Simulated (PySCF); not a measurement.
Geometry:
```csv
atom,x (Å),y (Å),z (Å)
Cu1,0.189,-0.563,-1.161
C2,0.223,-0.569,0.748
N3,1.200,-0.156,1.587
C4,0.862,-0.297,2.915
C5,-0.391,-0.823,2.924
N6,-0.746,-0.973,1.601
H7,2.081,0.207,1.245
H8,1.521,-0.015,3.731
H9,-1.043,-1.092,3.750
H10,-1.626,-1.348,1.273
Se11,0.119,-0.573,-3.430
C12,-0.514,1.266,-3.726
H13,-1.519,1.418,-3.309
H14,-0.559,1.434,-4.812
H15,0.172,2.006,-3.291
```

Geometry: PBE0-D3(BJ)/def2-SVP; GIAO shifts from PySCF 2.14, gas phase, non-relativistic, averaged over equivalent atoms.

At PBE/pcSseg-1 (pcSseg-2 on Cu) (251 basis functions, 2.6 min wall time on 1 thread of an Arm Neoverse N1, shared host):
| atoms | δ (ppm) |
| --- | --- |
| C2 | 169.1 |
| C4/C5 | 116.9 |
| C12 | 4.8 |
| N3/N6 | 202.8 |
| H7/H10 | 8.34 |
| H8/H9 | 6.77 |
| H13/H14/H15 | 1.62 |
| Se11 | -288.4 |

Scale: TMS for 13C (σ = 180.03 ppm), 1H (σ = 31.20 ppm); 15N (σ = 265.06 ppm) vs NH3; Me2Se for 77Se (σ = 1669.66 ppm) (reference shieldings calculated alike).

Q: Estimate the result of repeating the calculation with B3LYP/pcSseg-1 (pcSseg-2 on Cu).

A: 
```
      atoms  δ at B3LYP/pcSseg-1 (pcSseg-2 on Cu)  change
         C2                                 182.5   +13.4
      C4/C5                                 120.6    +3.7
        C12                                   4.5    -0.3
      N3/N6                                 205.5    +2.7
     H7/H10                                  8.51   +0.17
      H8/H9                                  6.87   +0.10
H13/H14/H15                                  1.55   -0.07
       Se11                                -323.0   -34.6
```

Referencing at the same level of theory: 13C (179.24 ppm) and 1H (31.38 ppm) vs TMS; NH3 for 15N (263.54 ppm); 77Se (1680.17 ppm) against Me2Se.

The largest change is at Se11 (selenium bonded to C, Cu). Cost: 251 basis functions, 110 s wall time on 1 thread of an Arm Neoverse N1, shared host. The order of the carbon signals is the same at both levels.

Relativistic effects, spin–orbit coupling among them, are left out; they matter for Se and for the light atoms bonded to it. Experimental scales use liquid or dissolved standards, which lie at an offset from isolated NH3 (liquid NH3: subtract about 20 ppm). Unscaled 15N shifts of sp2 nitrogen come out 20 to 40 ppm too high even then.
